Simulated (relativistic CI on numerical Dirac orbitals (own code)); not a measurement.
Slater and spin-orbit integrals, At60+

These numbers are calculated, not measured: Dirac-Coulomb-Breit CI, orbitals from a KLI potential per configuration, model QED (radiative potential, 1s self-energy scaled to tabulated hydrogen-like ionisation energies), unscaled Slater integrals (own radial code, finite nucleus).

Slater integrals F^k, G^k are unscaled and averaged over j, outside the closed core [Ne]; ζ comes from projecting the Hamiltonian with its Breit term on Σ l·s of the shell.

- 3s2 3p6 3d7: F^2(3d,3d) = 705200, F^4(3d,3d) = 455380, ζ(3d) = 432640 cm⁻¹; <r>(3d) = 0.1447, <r^2>(3d) = 0.02428 (bohr units).
- 3s2 3p5 3d8: ζ(3p) = 3.4009e+06, F^2(3d,3d) = 704380, F^4(3d,3d) = 454830, F^2(3p,3d) = 612570, G^1(3p,3d) = 653140, G^3(3p,3d) = 435040, ζ(3d) = 429850 cm⁻¹; <r>(3p) = 0.1603, <r^2>(3p) = 0.02987, <r>(3d) = 0.1449, <r^2>(3d) = 0.02433 (bohr units).
- 3s2 3p4 3d9: F^2(3p,3p) = 605310, ζ(3p) = 3.3997e+06, F^2(3p,3d) = 612190, G^1(3p,3d) = 653170, G^3(3p,3d) = 434930, ζ(3d) = 427070 cm⁻¹; <r>(3p) = 0.1604, <r^2>(3p) = 0.0299, <r>(3d) = 0.145, <r^2>(3d) = 0.02439 (bohr units).

Question: Give the Racah parameters of the d shell in 3s2 3p6 3d7.

Answer: B = F²/49 − 5F⁴/441 = 9229 cm⁻¹ and C = 35F⁴/441 = 36142 cm⁻¹.

Averages of the first 10 configurations, taken without configuration mixing, which lowers the lowest level and can move excited configurations by several eV; other configurations of the list can lie among them:

```csv
Configuration,Parity,States,Average energy above the lowest level (eV)
3s2 3p6 3d7,even,120,175.6
3s2 3p5 3d8,odd,270,898.6
3s2 3p4 3d9,even,150,1631.6
3s 3p6 3d8,even,90,1615.8
3p6 3d9,even,10,3069.2
3s 3p5 3d9,odd,120,2336.8
3s2 3p6 3d6 4s,even,420,2650.3
3s2 3p6 3d6 4p,odd,1260,2923.3
3s2 3p4 3d8 4s,even,1350,4083.6
3s2 3p6 3d6 4d,even,2100,3200.8
```

Cost: the run behind this took 1 s (wall time) on one thread (processor not recorded).
